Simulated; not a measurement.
Np63+, 30 electrons, occupied as [Ar] 3d10 4s2. All-electron calculation, scalar-relativistic Kohn-Sham, LB94 model potential, spin-polarised, spherical densities, finite nucleus; Fermi nuclear charge, rms radius 5.7436 fm. Program: a radial shooting solver on a logarithmic mesh with Libxc functionals.

Normalised radial functions P(r) = r R(r), r in bohr:

```
   r/bohr * 3s, o 4s (the largest magnitude, 3.01, reaches the edge; | marks zero, & curves that meet)
0.0009653                             |  o *
 0.001227                             |   o *
 0.001547                             |   o  *
 0.001952                             |    o  *
 0.002481                             |    o   *
 0.003129                             |     o  *
 0.003946                             |     o   *
 0.005016                             |     o   *
 0.006326                             |     o   *
 0.007978                             |    o   *
  0.01014                             |   o  *
  0.01279                             | o*
  0.01613                            &|
   0.0205                       * o   |
  0.02586                 *    o      |
  0.03261              *     o        |
  0.04146              *     o        |
  0.05228                  *     o    |
  0.06593                            *| o
  0.08382                             |        o  *
   0.1057                             |            o         *
   0.1333                             |         o                *
   0.1695                            o|                      *
   0.2137               o             |             *
   0.2695         o                   |     *
   0.3426            o                | *
   0.4321                    o        *
   0.5449                          o  *
   0.6927                             &
   0.8736                             &
```

3s: eigenvalue -9412.9 eV, 2 radial nodes at r = 0.0154, 0.0668 bohr, <r> = 0.143 bohr, 90 % of the charge inside 0.209 bohr. 4s: eigenvalue -4700.4 eV, 3 radial nodes at r = 0.0151, 0.0626, 0.165 bohr, <r> = 0.280 bohr, 90 % of the charge inside 0.396 bohr.

Cost: the calculation behind this took 0.31 s of wall time on one thread (processor not recorded).
